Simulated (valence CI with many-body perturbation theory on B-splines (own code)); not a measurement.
Mt LXXXVII in brief

Calculated by relativistic CI+MBPT: five valence electrons over a frozen Dirac-Fock core [Ar], radial functions for each j: 7 s, 7 p, 8 d, 6 f, 4 g, 1 h, with the one-electron correlation potential Σ1, the two-electron term Σ2, the three-electron term Σ3, Breit, model QED; selected CI, second order for the rest, scaled by the run's own slope (own B-spline code, finite nucleus).

The last digits are not significant, and no measured levels were compared; by estimate large intervals hold to a few tenths of a per cent, small ones and those within an open d or f shell to about a per cent. Excitations out of the core, of the other parity, are not computed and may begin above about 427 eV (a cautious bound); beyond it only levels of the ground parity were kept, without lifetimes. Only levels of the ground parity were solved; by the run's estimate the other parity begins above the list, which can be wrong where configurations are misplaced.

Levels are named by their leading jj configuration (3d3/2^4 stands for four electrons in 3d with j = 3/2), which in mixed levels can hold well under half, so a name can repeat and another be missing.

Rates and lifetimes use the calculated energies. Strong lines usually hold to 10 to 20 %, long lifetimes can be off by a factor of two.

Question: What is the ground level?

Answer: (3d3/2^4 3d5/2) J=5/2, composition 29 % 3d5 2D + 21 % 3d5 2F + 21 % 3d5 4P, g = 1.190.

Question: How well does LS coupling describe the low levels?

Answer: Among the lowest 11 levels the leading LS term, summed over configurations, holds 40 % on average. For single configurations the figures are 40 % in LS and 100 % in jj coupling. Terms mix most in the J = 5/2 level at 418.42 eV, where the leading one holds 26 %.

Question: What is the ionisation energy?

Answer: 12528 eV; NIST lists 12530 ± 240 eV (theoretical).

Run time: the calculation behind this needed 35 s (wall time) on one thread of Intel Xeon at 2.3 GHz. The host was shared with other jobs.
